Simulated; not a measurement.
The numbers below are computed, except where a source is named.
All-electron atom: the meitnerium anion Mt0.5- in [Rn] 5f14 7s2 6d(up 3.75, down 3.75) (fractional occupations, a model configuration). Code: a radial shooting solver on a logarithmic mesh with Libxc functionals. Model: scalar-relativistic Kohn-Sham, SCAN, spin-polarised, spherical densities, finite nucleus; meta-GGA in the generalised Kohn-Sham scheme; Fermi nuclear charge, rms radius 6.02 fm (estimated from 0.836 A^(1/3) + 0.57 fm).

X-ray form factor f0, the Fourier transform of the density (f0(0) = 109.5):

sin(theta)/lambda (1/angstrom)  f0 (electrons)
0.05                                   107.934
0.1                                    103.918
0.15                                    98.755
0.2                                     93.380
0.25                                    88.200
0.3                                     83.327
0.4                                     74.539
0.5                                     66.976
0.6                                     60.538
0.8                                     50.454
1                                       43.137
1.25                                    36.522
1.5                                     31.524
2                                       23.707

Cost: the run behind this took 0.37 s on one thread (processor not recorded).
